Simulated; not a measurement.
The numbers below are computed, except where a source is named.
All-electron atom: neutral moscovium in [Rn] 5f14 6d10 7s2 7p3 (a chosen configuration; the ground configuration is not known).

Level of theory: non-relativistic Kohn-Sham, TPSS, spin-unpolarised, spherical densities, point nucleus; meta-GGA in the generalised Kohn-Sham scheme; relativity is left out, which matters for an element this heavy (a radial shooting solver on a logarithmic mesh with Libxc functionals).

Energy parts (hartree):
part                        energy
total                  -43588.3801
kinetic                 43581.4982
electron-nucleus      -103220.1866
Hartree                 16674.9706
exchange-correlation     -624.6624

Orbitals (lengths in bohr, moments of r in powers of bohr; <r^-3> diverges for s and p1/2; r(90%) holds 90 % of the orbital's charge):
| orbital | occ. | eigenvalue (hartree) | <r^2> | <r^4> | <r^-3> | r(90%) |
|---|---|---|---|---|---|---|
| 1s | 2 | -5870.140 | 0.0002301 | 1.331e-07 | - | 0.0233 |
| 2s | 2 | -1065.752 | 0.003477 | 0.00002012 | - | 0.0833 |
| 2p | 6 | -1038.355 | 0.002539 | 0.00001232 | 56400 | 0.0738 |
| 3s | 2 | -290.1763 | 0.02027 | 0.0006044 | - | 0.194 |
| 3p | 6 | -276.1461 | 0.01830 | 0.0005132 | 13370 | 0.187 |
| 3d | 10 | -250.0031 | 0.01358 | 0.0003132 | 2491 | 0.166 |
| 4s | 2 | -83.53825 | 0.08439 | 0.009969 | - | 0.388 |
| 4p | 6 | -76.56461 | 0.08295 | 0.009815 | 3840 | 0.388 |
| 4d | 10 | -63.47266 | 0.07833 | 0.009163 | 675.5 | 0.383 |
| 4f | 14 | -45.01574 | 0.06595 | 0.007181 | 193.7 | 0.362 |
| 5s | 2 | -21.33477 | 0.3150 | 0.1364 | - | 0.743 |
| 5p | 6 | -18.22850 | 0.3294 | 0.1512 | 1102 | 0.764 |
| 5d | 10 | -12.56286 | 0.3642 | 0.1916 | 175.9 | 0.813 |
| 5f | 14 | -5.21939 | 0.4582 | 0.3342 | 39.87 | 0.937 |
| 6s | 2 | -3.88084 | 1.316 | 2.412 | - | 1.53 |
| 6p | 6 | -2.80000 | 1.516 | 3.276 | 231.8 | 1.65 |
| 6d | 10 | -1.04649 | 2.288 | 8.205 | 26.82 | 2.07 |
| 7s | 2 | -0.37586 | 8.441 | 107.5 | - | 3.97 |
| 7p | 3 | -0.16740 | 12.97 | 273.8 | 20.41 | 4.99 |

The highest occupied level is 7p at -4.555 eV. Virial ratio -V/T = 2.00016. Summed over all electrons, <r^2> = 105.7 bohr^2, which gives a Langevin (diamagnetic) susceptibility term of -83.8 x 10^-6 cm^3/mol. The density falls to 0.001 e/bohr^3 at r = 5.10 bohr.

Timing: the run behind this took 0.15 s of wall time on one thread (processor not recorded).
